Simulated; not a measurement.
Trial structure: CH7Si2 (intended: SMILES [SiH2]C[SiH3]), positions of Si1 and C2 exchanged.

```xyz
10

Si     0.2158    -0.6319    -0.2464
C      1.7206     0.4377     0.1903
Si    -1.4435     0.1009     0.3141
H      2.9853    -0.1866    -0.1951
H      1.6112     1.8045    -0.3035
H      0.1929    -0.7837    -1.3282
H      0.3390    -1.6221     0.1953
H     -2.5453    -0.7953    -0.0586
H     -1.6496     1.3966    -0.3362
H     -1.4264     0.2798     1.7683
```
Charge 0, spin multiplicity 2.

Problem. What does the optimisation end at, by PBE0/def2-TZVP, unrestricted?

Solution. After 18 energy evaluations the energy has fallen by 232.9 kcal/mol and it has relaxed to the isomer that the exchange set up, SMILES [CH2][SiH2][SiH3]; no atom migrates. Against the start: Newly counted as bonds: C2–H4 (1.46 → 1.09 Å), C2–H5 (1.46 → 1.09 Å). The end point (Cs): minimum.

Final geometry:
Bonds (Å): Si1–C2 1.836, Si1–Si3 2.353, Si1–H6 1.490, Si1–H7 1.490, C2–H4 1.085, C2–H5 1.085, Si3–H8 1.489, Si3–H9 1.488, Si3–H10 1.488; angles (°): C2–Si1–Si3 110.6, C2–Si1–H6 110.5, C2–Si1–H7 110.5, Si3–Si1–H6 108.2, Si3–Si1–H7 108.2, H6–Si1–H7 108.8, Si1–C2–H4 122.4, Si1–C2–H5 122.4, H4–C2–H5 115.0, Si1–Si3–H8 110.8, Si1–Si3–H9 110.3, Si1–Si3–H10 110.3, H8–Si3–H9 108.5, H8–Si3–H10 108.5, H9–Si3–H10 108.4.

Another start of this set ends 9.78 kcal/mol lower at this level (the intended structure, SMILES [SiH2]C[SiH3]; C1). At the end point <S²> = 0.76. Bonds are judged by distance (1.2 times the sum of covalent radii, 1.32 for bridging hydrogen, 1.5 where pieces are held stiffly; atoms across a flat four-ring of two O, N, S or halogen bridges, and doubly bridged s-block atoms, are not joined).
